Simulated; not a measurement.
`OB[CH2][AlH2]` and `OB[SiH2][AlH2]` differ in one element.

PBE0-D4/def2-TZVP geometries, multiplicity 1. Each molecule was computed in one conformer, which needn't be the lowest.

| property | `OB[CH2][AlH2]` |
| --- | --- |
| LUMO energy (PBE0/def2-TZVPP) / eV | -1.43 |
| LUMO energy (ωB97M-V/def2-TZVPP) / eV | 0.18 |
| HOMO–LUMO gap (PBE/def2-TZVPP) / eV | 4.43 |
| HOMO energy (PBE/def2-TZVPP) / eV | -6.65 |
| HOMO–LUMO gap (B3LYP/def2-TZVPP) / eV | 6.02 |
| HOMO energy (PBE0/def2-TZVPP) / eV | -7.89 |

Problem. Give the same properties after the change, and the shifts. (Best estimate.)

Solution. The calculation gave: 
| property | `OB[SiH2][AlH2]` | shift |
| --- | --- | --- |
| LUMO energy (PBE0/def2-TZVPP) / eV | -2.06 | -0.63 |
| LUMO energy (ωB97M-V/def2-TZVPP) / eV | -0.40 | -0.58 |
| HOMO–LUMO gap (PBE/def2-TZVPP) / eV | 3.26 | -1.17 |
| HOMO energy (PBE/def2-TZVPP) / eV | -6.09 | 0.56 |
| HOMO–LUMO gap (B3LYP/def2-TZVPP) / eV | 4.70 | -1.32 |
| HOMO energy (PBE0/def2-TZVPP) / eV | -7.13 | 0.76 |

With PBE0 the HOMO rises by 0.76 eV and the LUMO falls by 0.63 eV, so the gap narrows by about 1.39 eV. PBE moves the HOMO by 0.56 eV and ωB97M-V by 1.01 eV.

B3LYP here is the variant with VWN-RPA as its local correlation; programs differ in this.

Positive LUMOs are unbound, so they and the gaps depend on the basis.

Wall times of runs on species here (10 atoms): PBE0-D4/def2-TZVPP single point (2 runs), 1.4 to 3.6 s each; B97M-V/def2-TZVPP single point (2 runs), 4.4 to 13 s each; PBE0-D4/def2-TZVP relaxation (2 runs), 24 to 91 s each; PBE0-D4/def2-TZVP vibrational analysis (2 runs), 63 s to 2.6 min each. They ran on 2 threads of AMD EPYC 9B45 or Arm Neoverse V1. The hosts were shared, and the program was a development build.
